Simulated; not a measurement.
Reaction (substitution at a C–N bond): `CN(C)CN(C)C` + H–F → `CN(C)CF` + `CNC`

Calculated with an electronic-structure code (gas phase, PBE0-D4/def2-TZVP geometries, no zero-point term in ΔE). CCSD(T)/CBS is the MP2 limit (def2-TZVPP, def2-QZVPP) plus CCSD(T) − MP2 in def2-TZVPP, frozen cores. This one scheme is used for every species. Functionals use def2-TZVPP. Each species was taken in one conformer, which may not be the lowest.

CCSD(T)/CBS gives +18.2 kJ/mol.

Question: Another level gave +0.1 kJ/mol. Which?
A. revPBE/def2-TZVPP
B. revPBE-D4/def2-TZVPP
C. HF/def2-TZVPP
D. CAM-B3LYP-D4/def2-TZVPP

Answer: D. CAM-B3LYP-D4 0.1, revPBE-D4 12.9, HF/def2-TZVPP -20.2, revPBE -15.9 kJ/mol.

Largest T1 diagnostic among the species: 0.011.

From BLYP to BHLYP (50 % exact exchange), in def2-TZVPP and without D4, ΔE moves by +11.8 kJ/mol. In def2-TZVPP, CCSD(T) changes the Hartree–Fock value by +37.3 kJ/mol (the triples alone add +4.7 kJ/mol) and MP2 changes it by +48.2 kJ/mol.

CCSD(T)/CBS has its own doubt, a few kJ/mol and more with outer-core shells, so smaller differences from it don't rank the levels.

Wall-clock times of runs on species here (2 to 13 atoms): CCSD(T)/def2-QZVPP single point, 0.75 s on 2 threads; PBE0-D4/def2-TZVP vibrational analysis (3 runs), 1.2 s to 2.2 min each on 2 to 4 threads. The processor was Arm Neoverse V2 (where recorded). Some hosts were shared, so the times are rough. The program was a development build.
